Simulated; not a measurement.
All-electron atom: Sc II in [Ar] 3d1 4s1. Method: scalar-relativistic Kohn-Sham, PBE, spin-polarised, spherical densities, finite nucleus; open shells are filled with parallel spins first; Fermi nuclear charge, rms radius 3.5459 fm; computed with a radial shooting solver on a logarithmic mesh with Libxc functionals.

Normalised radial functions P(r) = r R(r), r in bohr:

r,3s down,3p up
0.009417,0.1580,0.0084
0.01079,0.1752,0.0109
0.01236,0.1934,0.0140
0.01416,0.2124,0.0180
0.01636,0.2328,0.0233
0.01874,0.2518,0.0298
0.02147,0.2699,0.0379
0.02459,0.2862,0.0480
0.02818,0.2993,0.0606
0.03228,0.3080,0.0760
0.03699,0.3105,0.0949
0.04237,0.3050,0.1176
0.04855,0.2894,0.1446
0.05607,0.2597,0.1783
0.06423,0.2170,0.2149
0.07359,0.1590,0.2560
0.08431,0.0849,0.3008
0.0966,-0.0042,0.3479
0.1107,-0.1060,0.3949
0.1268,-0.2156,0.4387
0.1453,-0.3257,0.4749
0.1664,-0.4268,0.4982
0.1922,-0.5105,0.5020
0.2202,-0.5541,0.4791
0.2523,-0.5503,0.4247
0.289,-0.4894,0.3345
0.3311,-0.3667,0.2073
0.3794,-0.1846,0.0456
0.4346,0.0456,-0.1433
0.498,0.3037,-0.3472
0.5705,0.5629,-0.5498
0.6589,0.8057,-0.7431
0.7549,0.9754,-0.8854
0.8648,1.0649,-0.9720
0.9908,1.0659,-0.9942
1.135,0.9852,-0.9523
1.301,0.8430,-0.8562
1.49,0.6677,-0.7229
1.707,0.4884,-0.5723
1.956,0.3287,-0.4238
2.259,0.1962,-0.2852
2.588,0.1091,-0.1813
2.965,0.0544,-0.1058
3.397,0.0239,-0.0560
3.891,0.0091,-0.0264
4.458,0.0029,-0.0109
5.108,0.0008,-0.0039
5.852,0.0002,-0.0012
6.705,0.0000,-0.0003
7.743,0.0000,-0.0001
8.871,0.0000,0.0000
10.16,0.0000,0.0000
11.64,0.0000,0.0000
13.34,0.0000,0.0000

3s down: eigenvalue -61.471 eV, 2 radial nodes at r = 0.0960, 0.424 bohr, <r> = 1.07 bohr, 90 % of the charge inside 1.61 bohr. 3p up: eigenvalue -41.014 eV, 1 radial node at r = 0.393 bohr, <r> = 1.17 bohr, 90 % of the charge inside 1.80 bohr.

Run time: the calculation behind this took 0.19 s (wall time) on one thread (processor not recorded).
